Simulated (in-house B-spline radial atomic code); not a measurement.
RPA correlation on PBE0: At⁻

Configuration [Xe] 4f14 5d10 6s2 6p6, mean-field start PBE0. Computed with a B-spline radial code for spherical atoms: all electrons, scalar-relativistic (spin-free one-electron X2C), finite nucleus, each spin shell either full or empty, empty states to l = 9 with an (l + 1/2)⁻⁴ tail; G0W0 by contour deformation at full frequency.

The anion's configuration is assumed.

Without the two-electron picture change, the correlation of inner shells comes somewhat too large for so heavy an element.

Spin-orbit coupling, left out, splits p levels strongly here.

The highest G0W0 level has too low a weight to be given.

Command:
```bash
python run_gw.py task.json out
```
Settings (radii: box in bohr, nucleus in fm):
```
Z                        85
electrons                86
configuration            [Xe] 4f14 5d10 6s2 6p6
hamiltonian              x2c
method                   pbe0
lmax                     9
rms_radius               5.53912
spin_polarised           False
box_radius               60
intervals                73
```

Cost of the run: 13 s on 1 thread of Arm Neoverse N1, on a shared host.

Energies (hartree):

```
                                     term         value
                         mean-field total  -22873.71158
Hartree-Fock functional on these orbitals  -22867.44821
                      direct second order       -8.5285
                    second-order exchange        2.1026
                         SOSEX correction        1.9824
```

(1) What is the RPA correlation energy, and what remains with SOSEX?

Results:

(1) RPA gives -7.5069 hartree (-2.38 eV per electron); RPA + SOSEX gives -5.5244, and the second-order doubles -6.4259 hartree (no singles). RPA lacks exchange-type terms and so overcorrelates at short range.
